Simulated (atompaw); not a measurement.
## An all-electron radial function and its pseudo partner (Lr (Z = 103))

Columns: radius, all-electron u(r) and pseudo u(r) of the 6s shell (level -96.97 eV) of lawrencium in the configuration [Xe] 4f14 5d10 5f14 6s2 6p6 6d0 7s0 7p0; PBE, scalar-relativistic, PAW (atompaw) scheme, atompaw 4.2.0.5.

```csv
r (bohr),all-electron,pseudo
0.110,-0.2370,0.2998
0.219,0.4287,0.5816
0.329,-0.2471,0.8364
0.438,-0.6285,1.0478
0.548,-0.3595,1.2110
0.658,0.1682,1.3191
0.767,0.6391,1.3708
0.877,0.9504,1.3701
0.987,1.0981,1.3228
1.096,1.1231,1.2389
1.206,1.0694,1.1274
1.315,0.9724,1.0012
1.425,0.8551,0.8686
1.535,0.7344,0.7397
1.644,0.6204,0.6217
1.754,0.5160,0.5161
1.863,0.4252,0.4252
1.973,0.3465,0.3465
2.083,0.2803,0.2803
2.192,0.2259,0.2259
2.302,0.1807,0.1807
2.412,0.1439,0.1439
2.521,0.1144,0.1144
2.631,0.0905,0.0905
2.740,0.0715,0.0715
2.850,0.0562,0.0562
```

Problem. How many radial nodes do the two functions have?

Solution. The all-electron 6s function has n − l − 1 = 5 (the table is too coarse to show those close to the nucleus); the pseudo-wave has 0, since the states of the same l below it are removed with the core.

Problem. At about which radius was the pseudo-wave matched?

Solution. 1.80 bohr, where the columns begin to agree (steps of 0.11 bohr).

Problem. Where does each function peak?

Solution. Outermost all-electron maximum near 1.10 bohr, pseudo maximum near 0.77 bohr (to the table’s step).

Problem. Is the pseudo-wave norm-conserving?

Solution. No, it belongs to a PAW set: the norm inside the radius is not constrained, and the difference is carried by the augmentation charge.

Cost: the atompaw run behind this took 20 s on one thread (processor not recorded).
